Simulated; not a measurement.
CoO (SMILES [O]=[Co]), quartet (typed; the unrestricted solution is spin-contaminated), geometry from GFN2-xTB (such geometries of metal compounds can be far from the true shape), with bond 2-1 at 1.8 times its length.

Here is a job for the program.
Input:
```yaml
crystal:
  periodic: [false, false, false]
  atoms:
    - {symbol: Co, position_ang: [-0.00000000, -0.00000000, -0.35224532]}
    - {symbol: O, position_ang: [0.00000000, 0.00000000, 2.42168655]}
basis:
  gaussian:
    orbitals: def2-SVP
hamiltonian:
  xc: hf
magnetization: {spin_polarized: true, initial_magnetization: 3}
scf: {lower_state_search: standard}
```

**Question.** What does this run give for the number of basis functions, total energy, <S^2>?

**Answer.** 
```json
{
  "number_of_basis_functions": "45",
  "total_energy": "-1455.893748 Ha",
  "<S^2>": "4.860"
}
```

**Question.** Roughly what does it cost on one core?

**Answer.** very roughly 30 core-seconds.
